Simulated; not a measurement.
cis-MnBr2(acac)2 (C₁₀H₁₄Br₂MnO₄), 31 atoms. Hardware: 2 threads of AMD EPYC 7R13 on a shared host and a share (18 GiB) of an NVIDIA H100 80GB HBM3.

Correlated methods freeze 37 core orbitals; core or outer-core shells of Mn, Br are correlated, in sets that lack core-valence functions. Single mean-field runs in def2-TZVP are fitted with def2-universal-jkfit.

Task: How many basis functions does each of these runs have, and roughly what does it cost? ωB97X-V/def2-TZVP, charge 1 triplet at the geometry of the charge 0 quartet, energy, from earlier orbitals; MP2/def2-SVP, charge 0 doublet, energy, from earlier orbitals; PBE-D4/def2-TZVP, charge 1 triplet, energy, from earlier orbitals; PBE-D4/def2-TZVP, charge 0 quartet, energy and forces, from earlier orbitals; MP2/def2-SVP, charge 0 quartet, energy, from earlier orbitals; HF/STO-3G, charge 0 doublet, energy; PBE-D4/def2-SVP, charge 0 doublet, relaxation, 5 steps; r2SCAN-D4/def2-TZVP, charge 0 doublet, energy, from earlier orbitals; def2-SVP, charge 0 quartet, CASSCF(3,5) and NEVPT2 averaged over 10 quartets and 12 doublets; ωB97X-V/def2-TZVP, charge 0 doublet, energy, from earlier orbitals; HSE06-D4/def2-TZVP, charge 0 quartet, energy, from earlier orbitals; HF/STO-3G, charge 0 quartet, energy.

Result: Other jobs shared the machine, so times can vary by a factor of up to 3. A dash marks memory too small to be measured apart from the calling script's.

| run | functions | fitting or Cholesky vectors | wall time | peak host memory (GiB) |
| --- | --- | --- | --- | --- |
| HF/STO-3G, charge 0 quartet, energy | 138 | 1847 | 2.3 s | – |
| PBE-D4/def2-TZVP, charge 1 triplet, energy, from earlier orbitals | 659 | 2106 | 5.5 s | 1.2 |
| HF/STO-3G, charge 0 doublet, energy | 138 | 1845 | 6.5 s | – |
| PBE-D4/def2-TZVP, charge 0 quartet, energy and forces, from earlier orbitals | 659 | 2106 | 9 s | 1.2 |
| MP2/def2-SVP, charge 0 quartet, energy, from earlier orbitals | 361 | 3674 | 10 s | – |
| HSE06-D4/def2-TZVP, charge 0 quartet, energy, from earlier orbitals | 659 | 2106 | 15 s | 1.2 |
| MP2/def2-SVP, charge 0 doublet, energy, from earlier orbitals | 361 | 3674 | 16 s | – |
| ωB97X-V/def2-TZVP, charge 1 triplet at the geometry of the charge 0 quartet, energy, from earlier orbitals | 659 | 2106 | 17 s | 1.6 |
| r2SCAN-D4/def2-TZVP, charge 0 doublet, energy, from earlier orbitals | 659 | 2106 | 17 s | 1.5 |
| PBE-D4/def2-SVP, charge 0 doublet, relaxation, 5 steps | 361 | 4081 | 26 s | – |
| ωB97X-V/def2-TZVP, charge 0 doublet, energy, from earlier orbitals | 659 | 2106 | 47 s | 1.7 |
| def2-SVP, charge 0 quartet, CASSCF(3,5) and NEVPT2 averaged over 10 quartets and 12 doublets | 361 | 7099 | 13 min | 3.8 |
